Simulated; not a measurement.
Q: Name a neutral molecule of C, O, S, Si and H with HOMO energy (PBE0/def2-TZVPP) between -8.20 and -7.90 eV and HOMO energy (ωB97M-V/def2-TZVPP) between -10.35 and -10.05 eV (PBE0-D4/def2-TZVP geometry).

A: `O=C(S)O[SiH3]` (-8.10 eV, -10.31 eV); `O=CS[SiH3]` (-8.04 eV, -10.15 eV); `O=CS[SiH2]O` (-8.16 eV, -10.29 eV). Other molecules can fit too; these were computed, each in one conformer that needn't be the lowest.

Wall-clock times of runs on species here: PBE0-D4/def2-TZVP vibrational analysis (2 runs), 92 s to 1.9 min each. They ran on 2 to 4 threads of Arm Neoverse V1 or Arm Neoverse V2. Shared hosts; development build.
